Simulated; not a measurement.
Results of a calculation; reference values are marked as such.
Cs2+, 53 electrons, occupied as [Kr] 4d10 5s2 5p5. Code: a radial shooting solver on a logarithmic mesh with Libxc functionals. Model: non-relativistic Kohn-Sham, LDA (Slater exchange, Perdew-Wang correlation), spin-polarised, spherical densities, point nucleus; open shells are filled with parallel spins first (spin-orbit coupling, left out, can overturn this in heavy ions); relativity is left out, which matters for an element this heavy.

Unscreened Slater integrals over Kohn-Sham orbitals (eV). They are taken over the spin-up orbitals. Empty in this configuration: 6s.

\begin{tabular}{lr}
integral & value \\ \hline
F0(5p,5p) & 12.245 \\
F2(5p,5p) & 6.6224 \\
F0(5p,5s) & 12.952 \\
G1(5p,5s) & 8.8233 \\
F0(5p,4d) & 15.317 \\
F2(5p,4d) & 4.2749 \\
G1(5p,4d) & 1.2326 \\
G3(5p,4d) & 1.1890 \\
F0(5p,6s) & 7.2918 \\
G1(5p,6s) & 0.67184 \\
F0(5s,5s) & 13.832 \\
F0(5s,4d) & 16.995 \\
G2(5s,4d) & 1.7554 \\
F0(5s,6s) & 7.4197 \\
G0(5s,6s) & 0.41207 \\
F0(4d,4d) & 29.504 \\
F2(4d,4d) & 14.989 \\
F4(4d,4d) & 9.9890 \\
F0(4d,6s) & 7.9423 \\
G2(4d,6s) & 0.27124 \\
F0(6s,6s) & 5.9756 \\
\end{tabular}

Derived for the open shells (J is the average intra-shell exchange parameter used in DFT+U). 5p: J = F2/5 = 1.324 eV.

Run time: the calculation behind this took 0.25 s on one thread of Arm Neoverse N1. The host was shared, so the time is rough.
